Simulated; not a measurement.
# Four-centre ligand exchange

Start structure (BSiH$_{7}$O$_{3}$, closed shell), relaxed at PBE0-D4/def2-TZVP:

```
12
angstrom
B -0.0953 -0.5737 0.8942
Si 0.6755 1.2028 0.2593
O -0.7928 -1.3775 0.0366
O 0.0486 -1.0270 2.1719
H -1.0577 0.3496 -2.7164
O -0.2900 -0.1828 -2.4991
H -0.3435 2.0691 -0.3874
H 1.1528 1.9198 1.4839
H 1.8445 1.0254 -0.6364
H -1.0888 -2.1944 0.4552
H 0.5346 -0.4278 2.7419
H -0.5878 -0.7836 -1.8037
```

The step: BSiH₅O₂ ([OH][B]([OH])[SiH3]) + H₂O → BH₃O₃ ([OH][B]([OH])[OH]) + SiH₄; bonds formed: B1–O6, Si2–H5; bonds broken: B1–Si2, H5–O6. Program: an electronic-structure code. Basis: def2-TZVPP and def2-QZVPP. Cores are frozen in the correlated methods. Extrapolation: Hartree–Fock as exp(−7.88 √X), correlation as X^−2.97. Energies below are by CCSD(T) at an estimated basis limit (MP2 extrapolated from triple and quadruple zeta, plus CCSD(T) − MP2 in triple zeta).

Q: What are the electronic barrier and the energy of the step, from the start structure to the end structure? (An estimate is asked for; the value comes from the calculation.)

A: Computed: Barrier 37.18 kcal/mol; step energy -31.59 kcal/mol (downhill); reverse barrier, their difference, 68.76 kcal/mol. Barrier and step energy count from the start structure, the reverse barrier from the end structure.

The saddle point: One imaginary mode of 1196i cm⁻¹.
```json
{"pair": "B1–O6", "start (Å)": "3.42", "saddle (Å)": "1.57", "end (Å)": "1.37"}
{"pair": "Si2–H5", "start (Å)": "3.55", "saddle (Å)": "1.98", "end (Å)": "1.48"}
{"pair": "B1–Si2", "start (Å)": "2.04", "saddle (Å)": "2.39", "end (Å)": "4.01"}
{"pair": "H5–O6", "start (Å)": "0.96", "saddle (Å)": "1.15", "end (Å)": "4.85"}
```

Zero-point energy (harmonic, PBE0-D4): ZPE is 52.19 kcal/mol at the start and 49.07 kcal/mol at the saddle, so the barrier goes from 37.18 to 34.06 kcal/mol.

The T1 diagnostic stays at or below 0.014.

Labels in which every atom is bracketed show which atoms are joined, not bond orders.

For scale, one of the runs: CCSD(T)/def2-TZVPP, 264 basis functions, launched by `dft run in.yaml --threads 8 --pin off --events-out ev --progress --plain --max-ram 19148MiB`. Time: 2.3 min of wall clock on 8 CPU threads of an Arm Neoverse V1; the host was shared. Peak host memory: 6.7 GiB.
